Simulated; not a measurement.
Start from `C[Si](C)(C)[AlH2]` and change one element to get `C[Si](C)(C)[GaH2]`.

PBE0-D4/def2-TZVP geometries, multiplicity 1.

Scalar relativity is left out up to krypton.

```
                               property  `C[Si](C)(C)[AlH2]`
    HOMO–LUMO gap (PBE/def2-TZVPP) / eV                 3.16
  LUMO energy (ωB97M-V/def2-TZVPP) / eV                -0.22
      LUMO energy (PBE/def2-TZVPP) / eV                -2.57
HOMO–LUMO gap (ωB97M-V/def2-TZVPP) / eV                 8.54
    LUMO energy (B3LYP/def2-TZVPP) / eV                -2.01
     HOMO energy (PBE0/def2-TZVPP) / eV                -6.78
```

Q: What does the change do to each property? (Estimate.)

A: The calculation gave: 
```tsv
property	`C[Si](C)(C)[GaH2]`	shift
HOMO–LUMO gap (PBE/def2-TZVPP) / eV	3.18	0.02
LUMO energy (ωB97M-V/def2-TZVPP) / eV	-0.15	0.07
LUMO energy (PBE/def2-TZVPP) / eV	-2.61	-0.04
HOMO–LUMO gap (ωB97M-V/def2-TZVPP) / eV	8.71	0.17
LUMO energy (B3LYP/def2-TZVPP) / eV	-2.09	-0.08
HOMO energy (PBE0/def2-TZVPP) / eV	-6.84	-0.06
```

B3LYP here is the variant with VWN-RPA as its local correlation; programs differ in this.

Wall times of runs on species here (16 atoms): PBE0-D4/def2-TZVPP single point (2 runs), 2.7 to 6 s each on 2 to 4 threads, plus one NVIDIA H100 GPU for one of the runs; PBE0-D4/def2-TZVP vibrational analysis, 5.8 min on 4 threads. The processor was Arm Neoverse V2 (where recorded). Some hosts and some GPUs were shared with other jobs. The program was a development build.
